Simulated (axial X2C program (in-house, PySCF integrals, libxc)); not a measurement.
**CmF²⁺: the levels of the configuration f7 s0**

Calculated with an axial X2C code built on PySCF integrals: two-component X2C with atomic mean-field Coulomb and Gaunt terms, basis Cm dyall-v3z, F dyall-v3z (cores contracted in-house). Orbitals come from Hartree–Fock averaged over the configuration Cm f7 s0; CI then distributes these electrons over the f, s shells of Cm.

R = 1.917 Å (near the minimum of the configuration average).

Active spinors (ω > 0):

```
shell    ω  ε (eV)                    character
    f  5/2  -19.00                    100% Cm f
    f  3/2  -18.82                    100% Cm f
    f  1/2  -18.56                     97% Cm f
    f  7/2  -17.79                    100% Cm f
    f  5/2  -17.67                    100% Cm f
    f  3/2  -17.46                     98% Cm f
    f  1/2  -17.28                     96% Cm f
    s  1/2  -11.79  83% Cm s, 12% Cm d, 3% Cm p
```

Lowest levels of this model:

```csv
Ω,energy (cm⁻¹),g∥,configuration
7/2,0,13.73,100% f7
5/2,27,9.81,100% f7
3/2,46,5.89,100% f7
1/2,55,1.96,100% f7
```

g∥ is the magnitude of 2⟨Lz + ge Sz⟩ for the +Ω component.

(1) From Ω and g∥ of the lowest level, whose 2⟨Lz + ge Sz⟩ is positive, find ⟨Sz⟩ and ⟨Lz⟩ (ge = 2.0023).

Occupations of the active spinors in the lowest level by ω, shell by shell in order of energy: -7/2: 0.00; -5/2: 0.94 0.06; -3/2: 0.88 0.12; -1/2: 0.79 0.21 0.00; 1/2: 0.53 0.47 0.00; 3/2: 0.38 0.62; 5/2: 0.24 0.76; 7/2: 1.00. The leading determinant has weight 0.16 among 789.

This point took 2.6 s on 1 thread of AMD EPYC 7R43 64-Core Processor (Zen 3) (shared host).

Dynamic correlation is missing, so gaps between terms are too wide and other configurations may lie lower; the lowest level listed is that of this model, not necessarily the ground state. At most 4 roots were kept for each Ω > 0 (twice that for Ω = 0) within 2.2 eV of the lowest, so higher up levels can be missing between those listed; levels with Ω > 0 are doubly degenerate and listed once, Ω = 0 levels singly. States that fill the shells left empty in the average are placed too high.

## Answers

(1) Ω = ⟨Lz⟩ + ⟨Sz⟩ = 7/2 and ⟨Lz⟩ + ge⟨Sz⟩ = 6.865, so ⟨Sz⟩ = 3.36 and ⟨Lz⟩ = 0.14.
